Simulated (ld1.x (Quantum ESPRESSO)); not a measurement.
PBE PAW dataset for Pd (Z = 46), scalar-relativistic all-electron reference.

Input for ld1.x (Quantum ESPRESSO) 7.5:

```
&input
   title='Pd', zed=46., rel=1, dft='PBE', iswitch=3,
   config='[Kr] 4d7 5s0 5p0',
   nld=3, rlderiv=2.55, eminld=-5.0, emaxld=5.0, deld=0.02
 /
 &inputp
   pseudotype=3, lpaw=.true., tm=.true., lloc=-1, rcloc=2.15,
   nlcc=.true., new_core_ps=.true., rcore=1.15,
   which_augfun='PSQ', rmatch_augfun_nc=.true.,
   file_pseudopw='Pd.UPF', file_wfcaegen='ae.wfc', file_wfcncgen='nc.wfc', file_beta='beta', file_chi='chi', file_wfcusgen='us.wfc'
 /
6
5S  1  0   0.00   0.00  1.70  2.20  0.0
5S  1  0   0.00   2.15  1.70  2.20  0.0
5P  2  1   0.00   0.00  2.15  2.35  0.0
5P  2  1   0.00  -1.10  2.15  2.35  0.0
4D  3  2   7.00   0.00  1.30  1.60  0.0
4D  3  2   0.00  -2.55  1.30  1.60  0.0
 &test
   configts(1)='4d7 5s0 5p0'
 /
```

Command:

```bash
ld1.x < Pd.in > Pd.out
```

Resulting log (shortened: banner, matrices, multipoles, cross overlaps and the repeated all-electron block are left out):

```
Program LD1 v.7.5
     --------------------------- All-electron run ----------------------------

     Pd
     scalar relativistic calculation

     atomic number is 46.00
     dft =PBE   lsd =0 sic =0 latt =0  beta=0.20 tr2=1.0E-14
     Exchange-correlation= PBE
                           (   1   4   3   4   0   0   0)
     mesh =1235 r(mesh) =  99.12271 a.u. xmin = -7.00 dx = 0.01250
     1 Ry =  13.60569312 eV, c = 137.03599908

     n l     nl                  e(Ry)          e(Ha)          e(eV)
     1 0     1S 1( 2.00)     -1779.2562      -889.6281    -24208.0141
     2 0     2S 1( 2.00)      -262.4075      -131.2038     -3570.2365
     2 1     2P 1( 6.00)      -235.5745      -117.7872     -3205.1538
     3 0     3S 1( 2.00)       -49.8186       -24.9093      -677.8166
     3 1     3P 1( 6.00)       -40.9992       -20.4996      -557.8222
     4 0     4S 1( 2.00)        -9.2664        -4.6332      -126.0758
     4 1     4P 1( 6.00)        -6.7208        -3.3604       -91.4409
     3 2     3D 1(10.00)       -26.9963       -13.4981      -367.3030
     4 2     4D 1( 7.00)        -3.0604        -1.5302       -41.6389
     5 0     5S 1( 0.00)        -2.2475        -1.1237       -30.5784
     5 1     5P 1( 0.00)        -1.7044        -0.8522       -23.1898

     final scf error:  4.9E-15 reached in  30 iterations

     Etot =  -10087.063043 Ry,   -5043.531521 Ha, -137241.484272 eV

     Ekin =   10463.287001 Ry,    5231.643501 Ha,  142360.271994 eV
     Encl =  -24246.361387 Ry,  -12123.180693 Ha, -329888.552375 eV
     Eh   =    3981.124972 Ry,    1990.562486 Ha,   54165.964659 eV
     Exc  =    -285.113630 Ry,    -142.556815 Ha,   -3879.168550 eV

     normalization and overlap integrals

     s(1S/1S) =  1.000000  <r> =   0.0319  <r2> =    0.0014  r(max) =   0.0207
     s(2S/2S) =  1.000000  <r> =   0.1383  <r2> =    0.0226  r(max) =   0.1175
     s(2P/2P) =  1.000000  <r> =   0.1206  <r2> =    0.0178  r(max) =   0.0938
     s(3S/3S) =  1.000000  <r> =   0.3793  <r2> =    0.1646  r(max) =   0.3401
     s(3P/3P) =  1.000000  <r> =   0.3786  <r2> =    0.1665  r(max) =   0.3358
     s(4S/4S) =  1.000000  <r> =   0.9379  <r2> =    0.9953  r(max) =   0.8469
     s(4P/4P) =  1.000000  <r> =   1.0237  <r2> =    1.1970  r(max) =   0.9015
     s(3D/3D) =  1.000000  <r> =   0.3575  <r2> =    0.1525  r(max) =   0.2819
     s(4D/4D) =  1.000000  <r> =   1.3054  <r2> =    2.0114  r(max) =   1.0606
     s(5S/5S) =  1.000000  <r> =   2.3936  <r2> =    6.4116  r(max) =   2.1627
     s(5P/5P) =  1.000000  <r> =   2.7871  <r2> =    8.7018  r(max) =   2.5127

     ------------------------ End of All-electron run ------------------------

     --------------------- Generating PAW atomic setup --------------------

      Generating local potential from pseudized AE potential:
      Matching radius rcloc =   2.1500

      Local pseudo, rcloc= 2.163 Estimated cut-off energy=     4.90 Ry

      Computing core charge for nlcc:

       r > 1.16 : true rho core
      Core charge pseudized with two Bessel functions
      Integrated core pseudo-charge :  12.37
      Wfc-us  5S rcutus= 2.217  Estimated cut-off energy=     9.16 Ry
      Wfc-us  5S rcutus= 2.217  Estimated cut-off energy=    17.52 Ry
      Wfc-us  5P rcutus= 2.331  Estimated cut-off energy=    13.46 Ry
      Wfc-us  5P rcutus= 2.331  Estimated cut-off energy=    14.27 Ry
      Wfc-us  4D rcutus= 1.602  Estimated cut-off energy=    45.43 Ry
      Wfc-us  4D rcutus= 1.602  Estimated cut-off energy=    47.79 Ry

     Required augmentation: PSQ   radius:    2.350000

     Q pseudized with Bessel functions
     Expected ecutrho=     267.8997 due to l1=  2   l2=  2

     Estimated PAW energy = -325.900010 Ryd

     ------------------- End of pseudopotential generation -------------------

     Computing logarithmic derivative in   2.56031
     Computing logarithmic derivative in   2.56031
     Computing the partial wave expansion
     R is outside the sphere for l=    0 j= 0.00
     R is outside the sphere for l=    0 j= 0.00
     R is outside the sphere for l=    1 j= 0.00
     R is outside the sphere for l=    1 j= 0.00
     R is outside the sphere for l=    2 j= 0.00
     R is outside the sphere for l=    2 j= 0.00

     ---------------------- Testing the pseudopotential ----------------------

     Pd
     scalar relativistic calculation

     atomic number is 46.00   valence charge is 10.00
     dft = SLA  PW   PBX  PBC   lsd =0 sic =0 latt =0  beta=0.20 tr2=1.0E-14
     mesh =1235 r(mesh) =  99.12271 xmin = -7.00 dx = 0.01250

     n l     nl             e AE (Ry)        e PS (Ry)    De AE-PS (Ry)
     3 2     4D   1( 7.00)       -3.06040       -3.06040        0.00000
     1 0     5S   1( 0.00)       -2.24747       -2.24748        0.00000
     2 1     5P   1( 0.00)       -1.70442       -1.70442        0.00000

     eps = 1.9E-15  iter =  6

     Etot =  -10087.063043 Ry,   -5043.531521 Ha, -137241.484272 eV
     Etotps =  -325.900017 Ry,    -162.950009 Ha,   -4434.095623 eV

     Ekin =     116.361501 Ry,      58.180751 Ha,    1583.178875 eV
     Encl =    -191.127162 Ry,     -95.563581 Ha,   -2600.417518 eV
     Ehrt =      33.979268 Ry,      16.989634 Ha,     462.311491 eV
     Ecxc =    -285.113624 Ry,    -142.556812 Ha,   -3879.168471 eV
     (Ecc =     -23.073343 Ry,     -11.536672 Ha,    -313.928825 eV)

     ---------------------- End of pseudopotential test ----------------------
```

Generation and configuration tests took about 0.9 s on one core of a shared server CPU.

Transferability test of the new file with ld1.x, input:

```
&input
   title='Pd', zed=46., rel=1, dft='PBE', iswitch=2,
   config='[Kr] 4d7 5s0 5p0'
 /
 &test
   file_pseudo='Pd.UPF', nconf=8,
   configts(1)='4d7 5s0 5p0',
   configts(2)='4d10 5s0 5p0',
   configts(3)='4d9 5s0 5p0',
   configts(4)='4d8 5s0 5p0',
   configts(5)='4d9 5s1 5p0',
   configts(6)='4d8 5s1 5p0',
   configts(7)='4d9 5s0 5p1',
   configts(8)='4d6 5s0 5p0'
 /
```

```bash
ld1.x < Pd.test.in > Pd.test.out
```

Pseudopotential blocks of its output, shortened (energy terms left out):

```
     ---------------------- Testing the pseudopotential ----------------------

     n l     nl             e AE (Ry)        e PS (Ry)    De AE-PS (Ry)
     3 2     4D   1( 7.00)       -3.06040       -3.06040        0.00000
     1 0     5S   1( 0.00)       -2.24747       -2.24748        0.00000
     2 1     5P   1( 0.00)       -1.70442       -1.70442        0.00000

     eps = 4.2E-15  iter =  6

     Etot =  -10087.063043 Ry,   -5043.531521 Ha, -137241.484272 eV
     Etotps =  -325.900017 Ry,    -162.950009 Ha,   -4434.095623 eV

     ---------------------- End of pseudopotential test ----------------------
```

The test run then stopped with an error in new_paw_hamiltonian: “negative rho”.
